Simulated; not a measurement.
Coulomb parameter of the 6d shell of the dubnium ion Db2+ in the model configuration [Rn] 5f14 6d2 7s1, as a second difference U = [E(n + 0.25) + E(n - 0.25) - 2 E(n)] / (0.25)^2 with all orbitals relaxed. "Bare": the charge of the atom changes with n. "Screened": the 7s shell takes up the change at fixed total charge, which measures U(6d,6d) + U(7s,7s) - 2 U(6d,7s). Method: scalar-relativistic Kohn-Sham, r2SCAN, spin-unpolarised, spherical densities, finite nucleus; meta-GGA in the generalised Kohn-Sham scheme; Fermi nuclear charge, rms radius 5.96 fm (estimated from 0.836 A^(1/3) + 0.57 fm); computed with a radial shooting solver on a logarithmic mesh with Libxc functionals.

case                      configuration  E - E(n) (eV)
start                 [Rn] 5f14 6d2 7s1          0.000
bare +0.25         [Rn] 5f14 6d2.25 7s1         -4.342
bare -0.25         [Rn] 5f14 6d1.75 7s1          4.934
screened +0.25  [Rn] 5f14 6d2.25 7s0.75          0.478
screened -0.25  [Rn] 5f14 6d1.75 7s1.25         -0.474

U(bare) = 9.467 eV, U(screened by 7s) = 0.067 eV, against the Slater integral F0(6d,6d) = 11.437 eV with frozen orbitals.

Cost: 5 timed runs behind this took 0.16 to 0.18 s of wall time each (median 0.16 s), on one thread (processor not recorded).
